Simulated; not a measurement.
Born–Oppenheimer molecular dynamics of CH6BClS (10 atoms, charge 0, multiplicity 1). It starts at the highest image of a converged band, a first-order saddle point between two minima.

Computed with RKS PBE/def2-SVP.

- ensemble: NVE (velocity Verlet)
- time step: 0.5 fs
- steps asked: 200
- starting velocities drawn for: 100 K
- seed: 11493

Frames 5 fs apart, positions in Å, forces in eV/Å.

Velocities at 5 fs (Å/ps):

```
B 1.11 -0.54 1.99
Cl 0.31 -1.12 -0.43
C -0.51 -0.85 1.19
H 5.22 -6.00 2.27
H -10.68 -5.88 -8.84
H 5.72 2.24 -2.58
H 0.70 -3.01 -1.43
S -0.12 2.06 0.10
H -1.53 -3.09 -0.68
H -12.36 5.45 -12.47
```

```xyz
10
Properties=species:S:1:pos:R:3:forces:R:3 time_fs=5 energy_less_start_eV=0.052 T=49
B 0.029 0.435 0.054 0.06 -0.43 0.05
Cl -0.071 -0.589 2.010 -0.08 0.15 -0.13
C 1.386 0.050 -0.639 0.01 -0.25 -0.17
H 1.479 -1.023 -0.905 -0.32 -0.14 0.14
H 1.390 0.555 -1.631 0.30 0.27 0.10
H 2.295 0.265 -0.045 0.08 0.36 -0.13
H -1.038 0.111 -0.415 -0.14 0.08 -0.02
S -0.145 2.224 0.833 0.03 -0.03 -0.14
H 1.188 2.417 1.079 -0.12 -0.02 0.09
H -0.287 0.938 1.896 0.17 0.01 0.21
10
Properties=species:S:1:pos:R:3:forces:R:3 time_fs=10 energy_less_start_eV=0.045 T=56
B 0.034 0.427 0.064 -0.19 -0.53 0.04
Cl -0.069 -0.594 2.007 -0.10 0.29 -0.25
C 1.385 0.043 -0.637 0.24 -0.08 -0.31
H 1.466 -1.045 -0.871 -0.19 0.12 0.15
H 1.373 0.544 -1.638 0.21 0.05 0.21
H 2.314 0.313 -0.083 -0.17 0.12 -0.15
H -1.040 0.110 -0.420 0.06 0.14 0.08
S -0.146 2.234 0.833 -0.21 -0.18 -0.19
H 1.179 2.401 1.091 0.11 0.02 0.18
H -0.325 0.967 1.862 0.24 0.05 0.24
10
Properties=species:S:1:pos:R:3:forces:R:3 time_fs=15 energy_less_start_eV=0.031 T=70
B 0.035 0.408 0.076 0.05 -0.20 0.22
Cl -0.069 -0.597 2.002 -0.06 0.39 -0.35
C 1.388 0.035 -0.639 -0.21 0.43 0.08
H 1.414 -1.054 -0.807 0.22 -0.15 -0.10
H 1.401 0.550 -1.617 -0.12 -0.06 -0.36
H 2.309 0.389 -0.144 0.11 -0.21 0.31
H -1.038 0.137 -0.410 -0.12 -0.02 -0.02
S -0.148 2.243 0.832 0.14 -0.38 0.12
H 1.180 2.389 1.140 -0.16 0.04 0.05
H -0.308 1.009 1.881 0.14 0.16 0.04
10
Properties=species:S:1:pos:R:3:forces:R:3 time_fs=20 energy_less_start_eV=0.015 T=85
B 0.037 0.383 0.092 -0.15 -0.14 0.28
Cl -0.069 -0.597 1.996 0.05 0.45 -0.51
C 1.388 0.035 -0.642 0.02 0.32 -0.21
H 1.407 -1.076 -0.762 0.32 0.31 -0.14
H 1.408 0.533 -1.649 -0.18 -0.38 0.19
H 2.314 0.414 -0.148 -0.17 -0.38 0.16
H -1.054 0.163 -0.400 0.07 -0.05 0.03
S -0.149 2.248 0.831 0.09 -0.53 0.45
H 1.156 2.390 1.203 0.04 0.13 -0.05
H -0.261 1.090 1.910 -0.09 0.29 -0.20
10
Properties=species:S:1:pos:R:3:forces:R:3 time_fs=25 energy_less_start_eV=-0.075 T=172
B 0.037 0.355 0.115 -0.08 -0.52 0.44
Cl -0.068 -0.595 1.985 0.16 0.37 -0.76
C 1.387 0.040 -0.647 -0.29 -0.15 0.40
H 1.468 -1.055 -0.748 0.01 -0.27 -0.08
H 1.377 0.451 -1.668 0.06 0.23 -0.25
H 2.296 0.365 -0.111 0.14 0.14 0.02
H -1.060 0.177 -0.386 0.06 -0.02 -0.01
S -0.150 2.251 0.834 0.19 -0.19 0.41
H 1.139 2.420 1.254 0.10 0.16 -0.19
H -0.236 1.237 1.900 -0.36 0.25 0.01
10
Properties=species:S:1:pos:R:3:forces:R:3 time_fs=30 energy_less_start_eV=-0.140 T=236
B 0.034 0.315 0.147 0.09 -0.70 0.59
Cl -0.066 -0.590 1.970 0.20 0.25 -0.93
C 1.382 0.042 -0.646 0.11 -0.73 0.01
H 1.532 -1.065 -0.751 -0.30 0.20 0.06
H 1.359 0.405 -1.706 0.18 0.25 0.48
H 2.295 0.341 -0.078 -0.10 0.31 -0.34
H -1.054 0.186 -0.374 -0.07 -0.02 -0.06
S -0.148 2.252 0.839 0.42 0.66 -0.45
H 1.139 2.486 1.262 -0.09 0.04 -0.23
H -0.296 1.429 1.915 -0.45 -0.25 0.87
10
Properties=species:S:1:pos:R:3:forces:R:3 time_fs=35 energy_less_start_eV=-0.312 T=402
B 0.033 0.262 0.192 -0.11 -0.19 0.26
Cl -0.063 -0.583 1.948 0.19 0.03 -0.68
C 1.378 0.032 -0.643 -0.07 -0.23 0.60
H 1.536 -1.057 -0.745 -0.08 -0.27 -0.03
H 1.375 0.423 -1.671 -0.10 0.30 -0.17
H 2.283 0.385 -0.109 0.08 0.14 -0.03
H -1.057 0.187 -0.371 0.15 -0.08 0.10
S -0.145 2.256 0.842 -0.34 -0.17 0.51
H 1.127 2.560 1.225 0.12 -0.07 0.10
H -0.445 1.602 2.068 0.18 0.54 -0.67
10
Properties=species:S:1:pos:R:3:forces:R:3 time_fs=40 energy_less_start_eV=-0.372 T=460
B 0.031 0.203 0.242 0.16 0.29 -0.22
Cl -0.059 -0.576 1.922 0.18 -0.45 -0.04
C 1.373 0.017 -0.630 0.02 0.34 0.20
H 1.520 -1.084 -0.744 0.14 0.23 -0.10
H 1.368 0.495 -1.642 -0.36 -0.30 0.19
H 2.280 0.455 -0.151 -0.04 -0.36 0.20
H -1.036 0.171 -0.350 -0.09 -0.10 0.03
S -0.143 2.261 0.848 -0.19 0.27 -0.16
H 1.131 2.618 1.205 -0.13 -0.17 0.22
H -0.562 1.877 2.108 0.31 0.24 -0.31
10
Properties=species:S:1:pos:R:3:forces:R:3 time_fs=45 energy_less_start_eV=-0.329 T=418
B 0.031 0.152 0.287 0.13 0.66 -1.14
Cl -0.054 -0.573 1.897 0.14 -1.09 1.21
C 1.367 0.008 -0.611 -0.26 0.53 0.49
H 1.532 -1.078 -0.766 0.11 0.01 -0.11
H 1.283 0.514 -1.592 -0.19 -0.17 -0.18
H 2.276 0.451 -0.150 0.07 -0.29 0.20
H -1.029 0.131 -0.321 -0.07 -0.04 0.00
S -0.143 2.267 0.852 0.17 0.65 -1.14
H 1.114 2.639 1.236 -0.02 -0.09 0.16
H -0.625 2.207 2.104 -0.07 -0.17 0.49
10
Properties=species:S:1:pos:R:3:forces:R:3 time_fs=50 energy_less_start_eV=-0.160 T=254
B 0.034 0.114 0.306 -0.22 0.66 -1.62
Cl -0.047 -0.576 1.879 0.11 -1.57 2.29
C 1.357 0.009 -0.584 -0.25 0.15 -0.02
H 1.566 -1.062 -0.811 -0.20 -0.01 0.07
H 1.162 0.494 -1.566 0.36 0.07 0.07
H 2.285 0.385 -0.106 0.01 0.14 -0.08
H -1.038 0.083 -0.291 0.07 0.08 -0.05
S -0.142 2.278 0.850 -0.36 1.10 0.52
H 1.092 2.637 1.302 0.13 -0.08 -0.03
H -0.679 2.490 2.150 0.37 -0.54 -1.14
10
Properties=species:S:1:pos:R:3:forces:R:3 time_fs=55 energy_less_start_eV=-0.100 T=197
B 0.031 0.090 0.293 -0.49 0.33 -0.74
Cl -0.040 -0.590 1.876 0.09 -1.44 2.16
C 1.343 0.013 -0.557 0.27 -0.07 -0.56
H 1.555 -1.048 -0.839 -0.30 -0.01 0.20
H 1.118 0.492 -1.534 0.55 0.27 0.01
H 2.291 0.346 -0.079 -0.18 0.26 -0.17
H -1.040 0.053 -0.278 -0.12 0.12 -0.24
S -0.142 2.297 0.849 0.89 0.91 -1.31
H 1.091 2.613 1.360 -0.08 -0.16 -0.22
H -0.680 2.661 2.009 -0.64 -0.21 0.86
10
Properties=species:S:1:pos:R:3:forces:R:3 time_fs=60 energy_less_start_eV=-0.224 T=316
B 0.018 0.074 0.263 -0.99 0.20 0.31
Cl -0.032 -0.614 1.887 0.04 -0.94 1.14
C 1.333 0.017 -0.542 0.39 0.36 -0.95
H 1.481 -1.044 -0.825 0.01 -0.19 0.04
H 1.194 0.548 -1.504 0.19 0.08 -0.14
H 2.271 0.362 -0.078 0.13 0.01 0.26
H -1.059 0.049 -0.313 0.05 0.05 -0.08
S -0.138 2.324 0.841 -0.13 0.98 -0.42
H 1.084 2.556 1.379 0.16 -0.03 0.12
H -0.786 2.761 1.981 0.14 -0.52 -0.27
```

Of the whole run (100 fs, mean temperature of the second half 341 K): The conserved energy stayed within 0.038 meV per atom of its start (net change 0.017 meV per atom), so the integration is sound. The kinetic energy rose, since the run started high on the potential surface and went downhill. It ends in pieces (CH4BCl + H2S), so much of that is their flight and rotation, not heat. A run of 0.1 ps of so small a system gives no equilibrium averages. The orbitals stay closed-shell, which can raise the energy where a bond breaks towards radicals; this wasn't checked here.

Run time: 6.2 min on 2 threads of Intel(R) Xeon(R) Platinum 8259CL CPU @ 2.50GHz (Skylake/Cascade Lake) (shared host), peak memory 0.16 GiB.
